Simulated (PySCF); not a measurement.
# Magnetic susceptibility: `C[O][AlH2-][NH+](C)C`, C3H12AlNO

Molfile (atoms numbered from 1):
```
C3H12AlNO
     RDKit          3D

 18 17  0  0  0  0  0  0  0  0999 V2000
    3.0553   -0.0638    0.5940 C   0  0  0  0  0  0  0  0  0  0  0  0
    1.8920    0.1371   -0.1408 O   0  0  0  0  0  0  0  0  0  0  0  0
    0.5776    0.4365   -1.1058 Al  0  0  0  0  0  4  0  0  0  0  0  0
   -0.9933   -0.4256   -0.0603 N   0  0  0  0  0  0  0  0  0  0  0  0
   -2.1905   -0.3201   -0.8794 C   0  0  0  0  0  0  0  0  0  0  0  0
   -1.1617    0.2158    1.2353 C   0  0  0  0  0  0  0  0  0  0  0  0
    3.8112   -0.5607   -0.0203 H   0  0  0  0  0  0  0  0  0  0  0  0
    3.4596    0.8932    0.9349 H   0  0  0  0  0  0  0  0  0  0  0  0
    2.8523   -0.6894    1.4701 H   0  0  0  0  0  0  0  0  0  0  0  0
    0.0437    1.8972   -1.1180 H   0  0  0  0  0  0  0  0  0  0  0  0
    0.4673   -0.4407   -2.3849 H   0  0  0  0  0  0  0  0  0  0  0  0
   -0.7891   -1.4134    0.0846 H   0  0  0  0  0  0  0  0  0  0  0  0
   -3.0669   -0.7603   -0.3933 H   0  0  0  0  0  0  0  0  0  0  0  0
   -2.0117   -0.8145   -1.8319 H   0  0  0  0  0  0  0  0  0  0  0  0
   -2.3784    0.7336   -1.0786 H   0  0  0  0  0  0  0  0  0  0  0  0
   -2.0429   -0.1549    1.7693 H   0  0  0  0  0  0  0  0  0  0  0  0
   -1.2617    1.2892    1.0750 H   0  0  0  0  0  0  0  0  0  0  0  0
   -0.2717    0.0471    1.8386 H   0  0  0  0  0  0  0  0  0  0  0  0
  1  2  1  0
  2  3  1  0
  3  4  1  0
  4  5  1  0
  4  6  1  0
  1  7  1  0
  1  8  1  0
  1  9  1  0
  3 10  1  0
  3 11  1  0
  4 12  1  0
  5 13  1  0
  5 14  1  0
  5 15  1  0
  6 16  1  0
  6 17  1  0
  6 18  1  0
M  CHG  2   3  -1   4   1
M  END
```

Method: PySCF, GIAO B3LYP/pcSseg-1 magnetisability, rotational g tensor and spin-rotation constants, non-relativistic, gas phase. Geometry: GFN2-xTB.

How diamagnetic is it, and how anisotropic?

Isotropic -1130 × 10⁻³⁰ J/T², or -68.1 × 10⁻⁶ cm³/mol; principal values -1268, -1103, -1020 × 10⁻³⁰ J/T², anisotropy 219 × 10⁻³⁰ J/T² (root of half the summed squared differences of the principal values). The susceptibility is in cgs units.

Split it along the inertial axes a, b, c into diamagnetic and paramagnetic parts about the centre of mass, with the quadrupole moment.


```
axis  χ (10⁻⁶ cm³/mol)  diamagnetic (10⁻⁶ cm³/mol)  paramagnetic (10⁻⁶ cm³/mol)  summed x² of all electrons (Å²)  quadrupole Θ (D Å)
   a             -72.0                      -368.1                        296.2                            200.7               +9.48
   b             -67.2                      -957.4                        890.1                             61.8               -5.11
   c             -65.0                     -1113.7                       1048.7                             25.0               -4.37
```
Anisotropies 2χaa − χbb − χcc = -11.7 and 2χbb − χaa − χcc = +2.5 × 10⁻⁶ cm³/mol. Θ is traceless in Buckingham's convention.

And the rotational g tensor?


| axis | rotational constant (GHz) | g | nuclear part | electronic part |
| --- | --- | --- | --- | --- |
| a | 5.0112 | -0.0352 | 0.6621 | -0.6973 |
| b | 1.4809 | -0.0077 | 0.6116 | -0.6193 |
| c | 1.2480 | -0.0081 | 0.6068 | -0.6148 |

Asymmetric top; isotopes 27Al, 12C, 1H, 14N, 16O; no vibrational averaging.

Time and hardware: the PySCF run behind this (18 atoms in its input) took 41 s (wall time) on one thread of Arm Neoverse N1, with a peak memory of 0.78 GiB. The host was shared with other jobs, which can slow a run.
